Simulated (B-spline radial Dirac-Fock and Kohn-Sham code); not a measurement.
Bh: scattering cross sections and density moments

System: atomic bohrium in the configuration [Rn] 5f14 6d5 7s1 7p1 (an excited configuration).

Model: relativistic Hartree-Fock (Dirac-Fock) wave functions, averaged over the configuration. Program: a B-spline atomic structure program.

- Sum of ⟨r⟩: 62.20 bohr
- Sum of ⟨r²⟩: 100.2 bohr²
- Sum of ⟨1/r⟩: 1057.2 per bohr
- Langevin diamagnetic susceptibility: -79.4 × 10⁻⁶ cm³/mol
- Lamb shielding (α²/3)Σ⟨1/r⟩: 18770 ppm

Coherent scattering is the Thomson cross section weighted by f₀², without anomalous dispersion; incoherent scattering is Klein-Nishina weighted by S. The Lamb formula is the non-relativistic shielding expression. Electron correlation is left out.

| hν (keV) | coherent (b) | incoherent (b) | incoherent per electron (b) |
| --- | --- | --- | --- |
| 2 | 6738 | 4.058 | 0.0379 |
| 5 | 4935 | 10.57 | 0.0988 |
| 10 | 3049 | 18.59 | 0.174 |
| 17.4793 | 1778 | 26.77 | 0.250 |
| 20 | 1531 | 28.85 | 0.270 |
| 50 | 448.4 | 40.09 | 0.375 |
| 500 | 8.869 | 29.86 | 0.279 |
| 1000 | 2.405 | 22.26 | 0.208 |

Incoherent scattering overtakes coherent scattering between 50 and 500 keV.

Values without a named source are computed, but for edge energies of neutral atoms, which are taken from tables.
